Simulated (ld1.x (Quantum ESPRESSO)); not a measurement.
## Cutoff test, Ca (Z = 20), TM

Ca, norm-conserving Troullier–Martins (Kleinman–Bylander form), made with ld1.x (Quantum ESPRESSO) 7.5 (PBE, scalar-relativistic). Core [Ne], reference 3s2 3p6 3d0 4s1.5 4p0.5. Waves: 3s (bound): rc 1.75 bohr; 3p (bound): rc 1.45 bohr; 3d (bound, empty): rc 1.40 bohr. Local part: all-electron potential smoothed inside 1.30 bohr (lloc = -1). Core correction: a·sin(br)/r model core, default radius (core density twice the valence density).

Occupied shells without a wave of their own: 4p, 4s. They enter only through the test configuration that unscreens the potential, and ld1.x also counts them in the model core charge.

The pseudo-atom Hamiltonian at the reference potential is diagonalised in spherical Bessel functions j_l(qr) that vanish at 20 bohr, with q² up to the cutoff. All-electron valence levels (Ry): 3s -3.5124, 4s -0.3020, 3p -2.1091, 4p -0.1239, 3d -0.1838.

Task: How do the lowest levels (Ry) of each channel move with the cutoff, and are there ghosts?

Result:

| cutoff (Ry) | s #1 | s #2 | p #1 | p #2 | d #1 | Σ f·Δε (mRy) |
| --- | --- | --- | --- | --- | --- | --- |
| 8 | -3.4731 | -0.3080 | -1.5545 | -0.0907 | -0.0066 | 3434.5 |
| 12 | -3.4788 | -0.3139 | -1.8868 | -0.1096 | -0.0152 | 1410.8 |
| 21 | -3.5015 | -0.3142 | -2.0909 | -0.1227 | -0.0387 | 134.0 |
| 30 | -3.5105 | -0.3142 | -2.1079 | -0.1242 | -0.0671 | 13.0 |
| 40 | -3.5111 | -0.3146 | -2.1082 | -0.1243 | -0.1129 | 9.6 |
| 50 | -3.5119 | -0.3152 | -2.1087 | -0.1243 | -0.1494 | 4.1 |
| 70 | -3.5124 | -0.3154 | -2.1091 | -0.1243 | -0.1790 | 0.2 |
| 90 | -3.5124 | -0.3154 | -2.1091 | -0.1243 | -0.1835 | 0.1 |
| 400 | -3.5124 | -0.3154 | -2.1091 | -0.1243 | -0.1838 | 0.0 |

Result: no extra level below or beside the all-electron valence levels (s, p, d tested); 10 mRy is reached at 40 Ry and 1 mRy at 70 Ry.

The cutoffs count occupied waves only; the empty 3d level needs 70 Ry at the loose tolerance. ld1.x takes every shell without a wave as core, so the model core holds the 4p, 4s electrons as well and exchange and correlation see them twice. This cancels in the reference configuration, but the file is broken for other ones, and its errors say nothing about a proper core correction. Its largest configuration-test error is -1181 meV.

The run behind this took 1.5 s (wall time) on one thread (processor not recorded).
